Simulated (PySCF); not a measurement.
Input for PySCF:
```python
from pyscf import gto, scf, cc

mol = gto.M(
    atom='''
O     0.423788    1.313354   -0.109836
C     0.078837    0.159624   -0.013024
N     0.973498   -0.854778    0.086367
C    -1.363696   -0.299149    0.009924
H     0.689990   -1.814131    0.166908
H    -2.017251    0.563523   -0.073322
H    -1.551838   -0.975164   -0.821075
H    -1.572827   -0.821031    0.940975
H     1.956287   -0.639434    0.079237
''',
    basis='cc-pvdz',
    charge=0,
    spin=0,
    verbose=4,
    max_memory=1800,
)

mf = scf.RHF(mol)
mf.kernel()

mycc = cc.CCSD(mf, frozen=4)
mycc.kernel()
print('E(CCSD) = %.10f' % mycc.e_tot)
```

Question: What does this run give for the SCF-reference dipole moment, MP2 correlation energy, SCF-reference HOMO-LUMO gap, SCF-reference HOMO energy, T1 diagnostic, total energy?

Answer: 
The SCF-reference dipole moment comes out as 4.10 D. The MP2 correlation energy is -0.6219 Eh and the SCF-reference HOMO-LUMO gap is 15.62 eV. The SCF-reference HOMO energy is -11.05 eV. The T1 diagnostic comes out as 0.014. The total energy is -208.6499 Eh.
